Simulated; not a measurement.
Values are calculated unless marked as measured or tabulated.
All-electron atom: Fr I in [Xe] 4f14 5d10 6s1.75 6p6 7s1 7p0.25 (fractional occupations, a model configuration).

Level of theory: Dirac Kohn-Sham, LDA (Slater exchange, Perdew-Wang correlation), spin-unpolarised, spherical densities, point nucleus; open shells are shared between the two j in proportion to 2j + 1 (a radial shooting solver on a logarithmic mesh with Libxc functionals).

Energy parts (hartree):
total: -24315.8886
kinetic: 29006.0067
electron-nucleus: -62116.9017
Hartree: 9215.2213
exchange-correlation: -420.2148

Orbitals (lengths in bohr, moments of r in powers of bohr):
orbital       occ.  eigenvalue (hartree)      <r>      <r^2>  small-component weight
1s1/2            2             -3716.701  0.01480  0.0003055                1.12e-01
2s1/2            2             -679.3308  0.06148   0.004544                2.61e-02
2p1/2            2             -653.8963  0.05012   0.003166                2.62e-02
2p3/2            4             -547.0585  0.05968   0.004339                2.26e-02
3s1/2            2             -167.5687   0.1599    0.02941                8.87e-03
3p1/2            2             -156.0318   0.1507    0.02656                8.82e-03
3p3/2            4             -131.7927   0.1680    0.03279                7.77e-03
3d3/2            4             -113.1332   0.1453    0.02479                7.67e-03
3d5/2            6             -108.0806   0.1505    0.02646                7.40e-03
4s1/2            2             -40.54895   0.3501     0.1386                3.14e-03
4p1/2            2             -35.45124   0.3496     0.1393                3.05e-03
4p3/2            4             -29.30960   0.3853     0.1687                2.63e-03
4d3/2            4             -21.07937   0.3852     0.1712                2.43e-03
4d5/2            6             -19.93702   0.3962     0.1809                2.33e-03
4f5/2            6              -9.16542   0.3945     0.1840                1.98e-03
4f7/2            8              -8.88525   0.4002     0.1892                1.94e-03
5s1/2            2              -8.18467   0.7499     0.6294                9.39e-04
5p1/2            2              -6.30870   0.7885     0.6992                8.48e-04
5p3/2            4              -4.98260   0.8719     0.8547                7.14e-04
5d3/2            4              -2.28158    1.016      1.179                5.26e-04
5d5/2            6              -2.09784    1.049      1.258                4.96e-04
6s1/2         1.75              -1.10213    1.754      3.449                1.96e-04
6p1/2            2              -0.62884    2.032      4.676                1.45e-04
6p3/2            4              -0.45400    2.322      6.126                1.10e-04
6d3/2            0              -0.03224    5.309      35.14                2.09e-05
6d5/2            0              -0.02762    5.711      40.61                1.77e-05
7s1/2            1              -0.10349    5.181      30.49                2.09e-05
7p1/2    0.0833333              -0.04277    7.124      58.08                1.02e-05
7p3/2     0.166667              -0.03276    8.073      74.35                8.00e-06

The highest occupied level is 7p3/2 at -0.891 eV. Summed over all electrons, <r^2> = 112.1 bohr^2, which gives a Langevin (diamagnetic) susceptibility term of -88.8 x 10^-6 cm^3/mol. The density falls to 0.001 e/bohr^3 at r = 5.02 bohr.

Run time: the run behind this needed 0.3 s of wall time on one thread (processor not recorded).
